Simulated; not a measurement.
Results of a calculation; reference values are marked as such.
Task: The mean radii <r> (bohr) of the occupied orbitals of an atom or ion are listed with their occupations. Level of theory: non-relativistic Kohn-Sham, LB94 model potential, spin-polarised, spherical densities, point nucleus (a radial shooting solver on a logarithmic mesh with Libxc functionals).

orbital  occ.      <r>
1s up       1  0.01698
1s down     1  0.01698
2s up       1  0.07113
2s down     1  0.07113
2p up       3  0.05998
2p down     3  0.05999
3s up       1   0.1774
3s down     1   0.1774
3p up       3   0.1683
3p down     3   0.1683
3d up       5   0.1460
3d down     5   0.1460
4s up       1   0.3798
4s down     1   0.3802
4p up       3   0.3794
4p down     3   0.3798
4d up       5   0.3758
4d down     5   0.3762
4f up       7   0.3619
4f down     7   0.3624
5s up       1   0.7337
5s down     1   0.7299
5p up       3   0.7525

Name the element and its charge. Open shells, if any, are filled with parallel spins first.

Result: Z = 89, actinium, charge +24: Ac24+ in [Kr] 4d10 4f14 5s2 5p3. The 1s radius gives Z: for a bare nucleus <r> = 1.5/Z, 0.01685 bohr for Z = 89, and screening makes it slightly larger (0.01698 here). The occupations add up to 65, and the charge is Z minus that.

The calculation behind this took 0.21 s of wall time on one thread (processor not recorded).
